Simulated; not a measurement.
Nudged elastic band run: AlBCl2FH3O

Input file:

```yaml
crystal:
  periodic: [false, false, false]
  atoms:
    - { symbol: B, position_ang: [0.616549, -0.194013, 0.71228] }
    - { symbol: F, position_ang: [0.598915, 0.623079, 1.764406] }
    - { symbol: Cl, position_ang: [1.724283, 0.028051, -0.615567] }
    - { symbol: Cl, position_ang: [-2.013645, -1.348014, -2.088692] }
    - { symbol: O, position_ang: [-0.278347, -1.26534, 0.702217] }
    - { symbol: Al, position_ang: [-1.012865, -2.681766, -0.719024] }
    - { symbol: H, position_ang: [0.33917, -3.358166, -1.229686] }
    - { symbol: H, position_ang: [-1.9548, -3.339471, 0.404599] }
    - { symbol: H, position_ang: [-0.850562, -1.301061, 1.497567] }
basis:
  gaussian: { orbitals: def2-SVP }
hamiltonian:
  xc: revpbe
neb:
  order_check: false
  images: 5
  f_tol: 0.2
  max_iterations: 60
  final_atoms:
    - { symbol: B, position_ang: [-0.08536419, -0.11633772, -0.96435726] }
    - { symbol: F, position_ang: [0.16066567, -2.02141996, 2.07709207] }
    - { symbol: Cl, position_ang: [0.71240657, 1.45080647, -0.71699549] }
    - { symbol: Cl, position_ang: [-0.82814795, -0.47717026, -2.54442632] }
    - { symbol: O, position_ang: [-0.13295619, -1.02966386, 0.02903842] }
    - { symbol: Al, position_ang: [-0.76489114, -2.73928265, 0.46111012] }
    - { symbol: H, position_ang: [0.14295097, -3.90693027, -0.11670075] }
    - { symbol: H, position_ang: [-2.31912181, -2.76494945, 0.78558061] }
    - { symbol: H, position_ang: [0.28315607, -1.23175331, 1.4177586] }
  initial_path:
    images:
      - { positions_ang: [[0.616549, -0.194013, 0.71228], [0.598915, 0.623079, 1.764406], [1.724283, 0.028051, -0.615567], [-2.013645, -1.348014, -2.088692], [-0.278347, -1.26534, 0.702217], [-1.012865, -2.681766, -0.719024], [0.33917, -3.358166, -1.229686], [-1.9548, -3.339471, 0.404599], [-0.850562, -1.301061, 1.497567]] }
      - { positions_ang: [[0.36117118, -0.12131479, 0.46779192], [0.33942035, 0.43267305, 1.72570915], [1.63914784, 0.07770044, -0.71869119], [-1.92064684, -0.95193469, -1.71808524], [-0.15862379, -1.36741555, 0.65110005], [-0.86631462, -2.79984057, -0.55376547], [0.33182225, -3.67532866, -0.93972959], [-1.98206908, -3.24152498, 0.01525775], [-0.5752093, -1.18971525, 1.49851262]] }
      - { positions_ang: [[0.10579337, -0.04861657, 0.22330383], [0.07992571, 0.2422671, 1.68701229], [1.55401268, 0.12734987, -0.82181538], [-1.82764868, -0.55585539, -1.34747848], [-0.03890058, -1.4694911, 0.59998309], [-0.71976424, -2.91791514, -0.38850694], [0.32447449, -3.99249131, -0.64977317], [-2.00933815, -3.14357896, -0.37408349], [-0.2998566, -1.07836949, 1.49945824]] }
      - { positions_ang: [[-0.14958445, 0.02408164, -0.02118425], [-0.17956894, 0.05186114, 1.64831544], [1.46887753, 0.17699931, -0.92493957], [-1.73465052, -0.15977608, -0.97687171], [0.08082263, -1.57156665, 0.54886614], [-0.57321386, -3.03598971, -0.22324841], [0.31712674, -4.30965397, -0.35981676], [-2.03660723, -3.04563294, -0.76342474], [-0.0245039, -0.96702374, 1.50040386]] }
      - { positions_ang: [[-0.1281777, -0.02272481, -0.33557526], [-0.0661574, -0.63923256, 1.79124098], [1.21672054, 0.6016017, -0.85562487], [-1.432483, -0.26557414, -1.49938992], [0.00956302, -1.39093239, 0.37559023], [-0.63710628, -2.93708736, 0.0048711], [0.25906815, -4.17541273, -0.27877809], [-2.13077876, -2.95207178, -0.24708962], [0.07804942, -1.05526693, 1.47285544]] }
      - { positions_ang: [[-0.10677094, -0.06953126, -0.64996626], [0.04725413, -1.33032626, 1.93416652], [0.96456355, 1.02620408, -0.78631018], [-1.13031547, -0.3713722, -2.02190812], [-0.06169658, -1.21029813, 0.20231433], [-0.70099871, -2.838185, 0.23299061], [0.20100956, -4.0411715, -0.19773942], [-2.22495028, -2.85851061, 0.26924549], [0.18060275, -1.14351012, 1.44530702]] }
      - { positions_ang: [[-0.08536419, -0.11633772, -0.96435726], [0.16066567, -2.02141996, 2.07709207], [0.71240657, 1.45080647, -0.71699549], [-0.82814795, -0.47717026, -2.54442632], [-0.13295619, -1.02966386, 0.02903842], [-0.76489114, -2.73928265, 0.46111012], [0.14295097, -3.90693027, -0.11670075], [-2.31912181, -2.76494945, 0.78558061], [0.28315607, -1.23175331, 1.4177586]] }
```

Launched with:

```bash
$ dft run input.yaml --threads 4 --pin off --max-ram 5120MiB --backend cpu --events-out ev --progress --plain --runs-dir out
```

Output, in part (warnings, iteration lines, the closing report on the highest movable image, with atoms numbered from 0):

```
NEB end point (image 0): max|allowed force component| = 2.709e-2 eV/Å (the criterion of neb.relax_end_points is 4.000e-2)
NEB end point (image 6): max|allowed force component| = 1.094e-2 eV/Å (the criterion of neb.relax_end_points is 4.000e-2)
NEB iter   1: max|band force component| = 1.157e2 eV/Å  barrier→ = 22.5654 eV  barrier← = 21.8663 eV  Δτ_max = 0.2000 Å  (198 SCF iters)
NEB iter   2: max|band force component| = 3.770e1 eV/Å  barrier→ = 12.0494 eV  barrier← = 11.3503 eV  Δτ_max = 0.2000 Å  (169 SCF iters)
NEB iter   3: max|band force component| = 2.052e1 eV/Å  barrier→ = 5.9766 eV  barrier← = 5.2775 eV  Δτ_max = 0.1978 Å  (169 SCF iters)
NEB iter   4: max|band force component| = 9.914e0 eV/Å  barrier→ = 3.1073 eV  barrier← = 2.4083 eV  Δτ_max = 0.2000 Å  (164 SCF iters)
NEB iter   5: max|band force component| = 4.017e0 eV/Å  barrier→ = 2.0988 eV  barrier← = 1.3997 eV  Δτ_max = 0.1994 Å  (155 SCF iters)
NEB iter   6: max|band force component| = 2.594e0 eV/Å  barrier→ = 2.1471 eV  barrier← = 1.4480 eV  Δτ_max = 0.2000 Å  (171 SCF iters)
NEB iter   7: max|band force component| = 1.767e0 eV/Å  barrier→ = 2.0064 eV  barrier← = 1.3073 eV  Δτ_max = 0.1991 Å  (157 SCF iters)
NEB iter   8: max|band force component| = 1.786e0 eV/Å  barrier→ = 1.8526 eV  barrier← = 1.1536 eV  Δτ_max = 0.1021 Å  (153 SCF iters)
NEB iter   9: max|band force component| = 1.285e0 eV/Å  barrier→ = 1.7160 eV  barrier← = 1.0170 eV  Δτ_max = 0.1009 Å  (144 SCF iters)
NEB iter  10: max|band force component| = 6.503e-1 eV/Å  barrier→ = 1.7908 eV  barrier← = 1.0918 eV  Δτ_max = 0.1994 Å  (145 SCF iters)
NEB iter  11: max|band force component| = 1.212e0 eV/Å  barrier→ = 1.7502 eV  barrier← = 1.0512 eV  CI = image 3  Δτ_max = 0.1989 Å  (149 SCF iters)
NEB iter  12: max|band force component| = 1.013e0 eV/Å  barrier→ = 1.9434 eV  barrier← = 1.2444 eV  CI = image 3  Δτ_max = 0.1991 Å  (149 SCF iters)
NEB iter  13: max|band force component| = 4.693e-1 eV/Å  barrier→ = 2.0646 eV  barrier← = 1.3656 eV  CI = image 3  Δτ_max = 0.1991 Å  (149 SCF iters)
NEB iter  14: max|band force component| = 6.353e-1 eV/Å  barrier→ = 2.1250 eV  barrier← = 1.4260 eV  CI = image 3  Δτ_max = 0.2000 Å  (150 SCF iters)
NEB iter  15: max|band force component| = 1.482e0 eV/Å  barrier→ = 2.1115 eV  barrier← = 1.4125 eV  CI = image 3  Δτ_max = 0.1013 Å  (155 SCF iters)
NEB iter  16: max|band force component| = 3.960e-1 eV/Å  barrier→ = 2.0948 eV  barrier← = 1.3958 eV  CI = image 3  Δτ_max = 0.0926 Å  (146 SCF iters)
NEB iter  17: max|band force component| = 1.879e-1 eV/Å  barrier→ = 2.0763 eV  barrier← = 1.3773 eV  CI = image 3  Δτ_max = 0.0000 Å  (284 SCF iters)
Total energy: -37113.24399329 eV, -1363.8865604931 hartree
Atom 0 at    -0.003784    -0.232663    -0.129382 Å, force    -0.080144    -0.109823     0.041712 eV/Å
Atom 1 at    -0.323863     0.169579     1.499891 Å, force     0.060091    -0.193744    -0.140575 eV/Å
Atom 2 at     1.560843     0.506383    -0.600731 Å, force     0.015909     0.030419    -0.014122 eV/Å
Atom 3 at    -1.469943     0.179068    -1.119035 Å, force     0.033184     0.006624    -0.020415 eV/Å
Atom 4 at     0.054490    -1.640128     0.325658 Å, force    -0.033071     0.094818     0.112505 eV/Å
Atom 5 at    -0.648663    -3.188656    -0.213569 Å, force     0.007985     0.002523    -0.051554 eV/Å
Atom 6 at     0.426263    -4.323566    -0.493836 Å, force    -0.002743     0.004524    -0.034207 eV/Å
Atom 7 at    -2.228774    -3.354641    -0.225888 Å, force     0.009510     0.005910     0.015526 eV/Å
Atom 8 at    -0.197871    -0.952076     1.384993 Å, force    -0.010721     0.158751     0.091130 eV/Å
Dipole moment:    -0.137677    -0.719048     0.164406 e Å
```

It converged. The threshold of 0.2 eV/Å is loose, so the images may lie well off the minimum-energy path. The profile has 2 maxima (images 3, 5) with wells between them (image 4): this band takes more than one step, which may be the mechanism or a detour left from its start path. Neighbouring images differ by up to 1.5 eV, so the band resolves the path poorly. The order of the stationary point at the top wasn't checked. The orbitals stay closed-shell, which can raise the energy where a bond breaks towards radicals; this wasn't checked here.

Final band (atoms are numbered from 1 in the order of the input):

```csv
image,path coordinate (Å),energy (eV),B1–F2 (Å),Cl4–Al6 (Å),O5–H9 (Å)
0,0.00,0.00,1.33,2.16,0.98
1,1.37,0.06,1.33,2.18,0.98
2,2.73,0.54,1.37,2.56,0.98
3,4.10,2.08,1.71,3.58,1.29
4,5.94,1.27,2.69,2.67,1.91
5,7.77,1.29,3.33,3.21,1.88
6,9.61,0.70,3.60,3.76,1.46
```

The run took 2.5 min on 4 threads of Arm Neoverse V1 (shared host), peak memory 0.17 GiB.
